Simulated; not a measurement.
Gas-phase electronic energies from the program, PBE0-D4/def2-TZVP geometries. CCSD(T)/CBS adds triple-zeta CCSD(T) − MP2 to the extrapolated MP2 energy (def2 sets, frozen cores). This one scheme is used for every species. Functionals use def2-TZVPP. B3LYP here is the variant with VWN-RPA as its local correlation; programs differ in this. HSE06 is defined as in plane-wave codes. One conformer a species, not always the lowest.

Reaction (cleavage of the Si–Si bond): `C[SiH](F)[SiH2]O` + `NBO` → `OBN[SiH2]O` + `C[SiH2]F`

```tsv
level	ΔE (kcal/mol)	difference from CCSD(T)/CBS
PBE0-D4	-14.2	4.0
B3LYP-D4	-16.4	1.8
PBE	-12.4	5.8
r2SCAN	-16.4	1.8
HSE06	-14.3	3.9
BHLYP	-18.8	-0.6
CAM-B3LYP	-17.8	0.4
HF/def2-QZVPP	-21.3	-3.1
MP2/def2-QZVPP	-20.0	-1.8
CCSD/CBS(def2)	-18.4	-0.2
CCSD(T)/CBS	-18.2	0
```

Largest T1 diagnostic among the species: 0.012.

Leaving LDA and LC-ωPBE aside and taking each functional with its dispersion term where it has one, the values, not all of them listed here, spread over 6.0 kcal/mol, from BHLYP-D4 to PBE-D4. LDA lies −1.9 kcal/mol from PBE without D4. In def2-TZVPP, CCSD(T) changes the Hartree–Fock value by +2.5 kcal/mol (the triples alone add +0.2 kcal/mol) and MP2 changes it by +0.9 kcal/mol. From PBE to PBE0 (25 % exact exchange), in def2-TZVPP and without D4, ΔE moves by −1.9 kcal/mol.

CCSD(T)/CBS has its own doubt, a few kJ/mol and more with outer-core shells, so smaller differences from it don't rank the levels.

Wall times of runs on species here (7 to 12 atoms): LC-wPBE/def2-TZVPP single point (2 runs), 1.6 to 2 s each; PBE0-D4/def2-TZVPP single point (4 runs), 1.8 to 9.1 s each; MP2/def2-QZVPP single point (3 runs), 11 to 74 s each; PBE0-D4/def2-TZVP vibrational analysis (4 runs), 59 s to 11 min each. They ran on 2 to 4 threads of AMD EPYC 7R13 or virtual AMD Turin (where recorded). Some hosts were shared with other jobs. The program was a development build.
